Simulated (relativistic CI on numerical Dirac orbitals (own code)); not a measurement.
Line list: Electric-dipole lines, Rn65+

These numbers are calculated, not measured: Dirac-Coulomb-Breit CI, separate exchange-only KLI orbitals for each configuration, a model potential for QED, unscaled Slater integrals (own radial code, finite nucleus).

CI space (outside the closed core [Ne]): 3s2.3p6.3d3, 3s2.3p5.3d4, 3s.3p6.3d4, 3s2.3p6.3d2.4s, 3s2.3p6.3d2.4p, 3s2.3p6.3d2.4d, 3s2.3p5.3d3.4s, 3s2.3p6.3d2.4f, 3s2.3p5.3d3.4p, 3s.3p6.3d3.4s, 3s2.3p6.3d.4s.4p, 3p6.3d4.4p, 3s.3p6.3d3.4p, 3s2.3p6.3d2.5s, 3s2.3p6.3d2.5p, 3s2.3p6.3d.4p.4d, 3s2.3p6.3d2.5d, 3s2.3p6.3d2.5f, 3s2.3p6.3d2.5g, 3s.3p6.3d2.4s.4p, 3s2.3p6.3d2.6s, 3p6.3d5, 3p5.3d6, 3p5.3d5.4s, 3s2.3p6.3d.4s2, 3s2.3p6.4s2.4p, 3s2.3p6.4s2.4d, 3p6.3d4.4s, 3p5.3d4.4s2, 3s2.3p6.3d.4s.4d, 3s2.3p6.4s.4p.4d, 3s2.3p6.4s.4d2, 3s2.3p5.3d.4s2.4d, 3s2.3p6.3d.4p2, 3s2.3p6.4s.4p2, 3s2.3p6.4p3, 3s2.3p6.4p2.4d, 3s2.3p5.3d.4s.4p2, 3s2.3p6.3d.4d2, 3s2.3p6.4p.4d2, 3s2.3p6.4d3, 3s2.3p5.3d.4s.4d2, 3s.3p6.3d2.4s2, 3s.3p6.3d.4s2.4p, 3s.3p6.3d.4s2.4d. Double excitations out of closed p, d and f shells are left out; levels of such configurations are missing from the list, as are those of other unlisted configurations, and high levels can miss mixing partners. These lack a partner that the ground configuration has and come out too high: 3s2.3p5.3d3.4p.

```
λ vac (nm)                     Lower                          Upper   A (s⁻¹)  E lower (eV)  E upper (eV)
   0.38196    3s2.3p6.3d3 2D_3/2 [1]   3s2.3p5.3d3.4s 2F°_5/2 [323]  5.47e+13          0.00       3245.97
   0.38277    3s2.3p6.3d3 4F_5/2 [2]   3s2.3p5.3d3.4s 4G°_7/2 [358]  4.43e+13        139.29       3378.45
   0.38295    3s2.3p6.3d3 2H_9/2 [4]  3s2.3p5.3d3.4s 2H°_11/2 [372]  4.99e+13        150.49       3388.08
    1.1059    3s2.3p6.3d3 2G_7/2 [5]      3s2.3p5.3d4 2D°_5/2 [145]  9.62e+12        151.71       1272.79
    1.1130    3s2.3p6.3d3 2H_9/2 [4]      3s2.3p5.3d4 2F°_7/2 [144]  1.50e+13        150.49       1264.47
    1.1219  3s2.3p6.3d3 2H_11/2 [11]      3s2.3p5.3d4 2G°_9/2 [166]  1.28e+13        305.71       1410.81
    1.1317    3s2.3p6.3d3 2D_3/2 [1]      3s2.3p5.3d4 4D°_1/2 [137]  2.01e+13          0.00       1095.51
    1.1331  3s2.3p6.3d3 2H_11/2 [11]     3s2.3p5.3d4 2H°_11/2 [162]  1.40e+13        305.71       1399.93
    1.1391    3s2.3p6.3d3 2D_5/2 [7]      3s2.3p5.3d4 2D°_5/2 [145]  1.04e+13        184.39       1272.79
    1.1405   3s2.3p6.3d3 2G_9/2 [18]     3s2.3p5.3d4 2H°_11/2 [195]  1.01e+13        445.05       1532.17
    1.1578    3s2.3p6.3d3 2H_9/2 [4]      3s2.3p5.3d4 2H°_9/2 [140]  7.77e+12        150.49       1221.32
    2.1956  3s2.3p6.3d3 2H_11/2 [11]      3s2.3p5.3d4 2G°_9/2 [121]  2.83e+12        305.71        870.39
    2.1959    3s2.3p6.3d3 4F_5/2 [2]       3s2.3p5.3d4 4F°_5/2 [73]  1.88e+12        139.29        703.90
    2.2058    3s2.3p6.3d3 2D_3/2 [1]       3s2.3p5.3d4 2D°_3/2 [35]  2.97e+12          0.00        562.09
    2.2225    3s2.3p6.3d3 2H_9/2 [4]       3s2.3p5.3d4 2H°_9/2 [76]  2.67e+12        150.49        708.34
    2.2277    3s2.3p6.3d3 2D_5/2 [7]       3s2.3p5.3d4 2D°_5/2 [83]  2.64e+12        184.39        740.95
    2.2315    3s2.3p6.3d3 2G_7/2 [5]       3s2.3p5.3d4 2G°_7/2 [75]  2.36e+12        151.71        707.31
    2.2427    3s2.3p6.3d3 2D_3/2 [1]       3s2.3p5.3d4 2F°_5/2 [34]  2.55e+12          0.00        552.84
    2.2597    3s2.3p6.3d3 4F_9/2 [9]      3s2.3p5.3d4 2H°_9/2 [109]  2.11e+12        294.69        843.36
    2.2773  3s2.3p6.3d3 2H_11/2 [11]     3s2.3p5.3d4 2H°_11/2 [113]  2.06e+12        305.71        850.14
```

Terms are leading LS components. Brackets give the number of a level in order of energy, since labels repeat. The list gives strong lines, with weight on those to low levels, without lines whose two gauges differ by over a factor of 2.5, among the lowest 400 of 4747 levels, so that lines to higher ones, which can be the strongest, are missing. Levels whose partners in the same complex of configurations lie outside the list can be far off, and so can their lines. Rates are taken at the computed energies, electric ones in the length gauge.

At this charge energies of transitions that change n are usually good to better than 1 %, and those within a shell (Δn = 0) to a few per cent.

LS names give the leading component of a level, which can be under half, so a name can repeat, a term be missing and a line seem to break the LS rules.

Run time: the run behind this took 8.1 s of wall time on one thread of Intel Xeon Platinum 8259CL (Skylake/Cascade Lake). The host was shared with other jobs.
